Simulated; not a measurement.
`CC(F)[BH][AlH2]` + H₂ → `[BH2][AlH2]` + `CCF`  (hydrogenolysis of a B–C bond)

Calculated with an electronic-structure code (gas phase, PBE0-D4/def2-TZVP geometries, no zero-point term in ΔE). CCSD(T)/CBS is the MP2 limit (def2-TZVPP, def2-QZVPP) plus CCSD(T) − MP2 in def2-TZVPP, frozen cores. This one scheme is used for every species. Functionals use def2-TZVPP. One conformer a species, not always the lowest. Close contacts that the SMILES don't draw, and that count in the energies: Al···F 2.07 Å in `CC(F)[BH][AlH2]`.

```csv
species,PBE-QIDH energy (Eh)
`CC(F)[BH][AlH2]`,-447.11697
H₂,-1.17036
`[BH2][AlH2]`,-269.36907
`CCF`,-178.91874
```

**Question.** Work out ΔE.

**Answer.** ΔE = (-269.36907) + (-178.91874) − (-447.11697) − (-1.17036) = -0.00048 Eh = -0.01 eV. CCSD(T)/CBS gives +0.05 eV.

**Question.** What do rigid-rotor, harmonic-oscillator terms from PBE0-D4/def2-TZVP frequencies (298.15 K, 1 bar) make of the CCSD(T)/CBS value? (Estimate.)

**Answer.** The calculation gave: ΔZPE = +0.19 eV, ΔH = +0.21 eV, ΔS = 51 J/(mol·K), ΔG = +0.05 eV.

Largest T1 diagnostic among the species: 0.012.

The D4 term adds +0.13 eV with B3LYP and +0.07 eV with PBE0; it sums over pairs of atoms, weighted by their polarisabilities, and B3LYP, whose exchange is more repulsive, gets the larger term. In def2-TZVPP, CCSD(T) changes the Hartree–Fock value by +0.44 eV (the triples alone add +0.09 eV) and MP2 changes it by +0.48 eV.

B3LYP here is the variant with VWN-RPA as its local correlation; programs differ in this.

Wall times of runs on species here (2 to 12 atoms): PBE0-D4/def2-TZVPP single point (4 runs), 0.05 to 3.6 s each on 2 to 4 threads; PBE0-D4/def2-TZVP relaxation (4 runs), 0.15 to 31 s each on 2 to 4 threads; MP2/def2-QZVPP single point (2 runs), 10 to 30 s each on 2 to 4 threads; CCSD(T)/def2-QZVPP single point (2 runs), 0.15 s to 3.7 min each on 2 threads. They ran on AMD EPYC 7R13 or Intel Xeon Platinum 8488C (where recorded). Some hosts were shared, and the program was a development build.
